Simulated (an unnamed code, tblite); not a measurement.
Cost and result up the ladder for Mn(S2COMe)3 (C6H9MnO3S6) (25 atoms). Charge 0, multiplicity 5. Geometry: r2SCAN-D4/def2-SVP.

```xyz
25

Mn   -0.164   -0.403   -0.323
S     0.885   -2.475    0.210
C     2.315   -1.558    0.480
O     3.368   -2.277    0.844
C     4.611   -1.616    1.089
S     2.349    0.120    0.289
H     5.313   -2.410    1.370
H     4.954   -1.095    0.183
H     4.502   -0.884    1.904
S    -2.594   -1.274   -0.172
C    -2.411   -0.668    1.392
O    -3.431   -0.793    2.226
C    -3.317   -0.313    3.567
S    -0.940    0.085    1.890
H    -4.280   -0.537    4.042
H    -2.500   -0.830    4.094
H    -3.127    0.771    3.574
S     0.142   -0.658   -2.676
C    -0.373    0.966   -2.725
O    -0.488    1.533   -3.909
C    -0.941    2.889   -3.996
S    -0.717    1.764   -1.259
H    -0.956    3.123   -5.066
H    -1.949    2.982   -3.564
H    -0.249    3.558   -3.463
```

The unnamed code on 2 threads of AMD EPYC 7R13 on a shared host and a share (18 GiB) of an NVIDIA H100 80GB HBM3; xTB runs through tblite. Times are rough, summed over both states, and most runs start from the orbitals of an earlier one. No level here is sound enough to serve as a yardstick. The other state is a quartet.

The xTB rows come from tblite. Single mean-field runs in def2-TZVP are fitted with def2-universal-jkfit. At PBE-D4/def2-TZVP a triplet of charge 0 lies 0.09 eV below the quintet, each at its own geometry.

Run but left out: r2SCAN-D4/def2-TZVP, r2SCANh-D4/def2-TZVP, PBE0-D4/def2-TZVP, CAM-B3LYP-D4/def2-TZVP (charge +1 quartet: ⟨S²⟩ 4.10 to 4.39, where a pure state has 3.75).

Raw xTB energies of ions are shifted by several eV, and xTB has no spin-polarisation term.

```json
{"level": "GFN2-xTB", "functions": "108", "wall time": "–", "vertical IE (eV)": "11.41", "remarks": "–"}
{"level": "GFN1-xTB", "functions": "117", "wall time": "–", "vertical IE (eV)": "11.40", "remarks": "–"}
{"level": "PBE-D4/def2-TZVP", "functions": "600", "wall time": "10 s", "vertical IE (eV)": "6.29", "remarks": "spin-contaminated (⟨S²⟩ 3.94) (+1 quartet)"}
{"level": "revPBE-D4/def2-TZVP", "functions": "600", "wall time": "11 s", "vertical IE (eV)": "6.30", "remarks": "spin-contaminated (⟨S²⟩ 3.95) (+1 quartet)"}
```
